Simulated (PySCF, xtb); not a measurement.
C4H6BFO, SMILES C1CB(C(=O)C1)F.

GFN2-xTB run with xtb at its own geometry gives an orbital gap of 2.01 eV and a dipole moment of 4.01 D.

Geometry: B3LYP-D3(BJ)/def2-SVP. This is a generated structure with no PubChem entry under its InChIKey; it may be hypothetical. Other conformers were not sampled.

Question: What does PBE/def2-TZVP (PySCF) give? (Estimate from the structure and the level; the computed values follow.)

Answer: gap 1.86 eV (levels -5.22 and -3.36 eV), dipole 3.51 D.
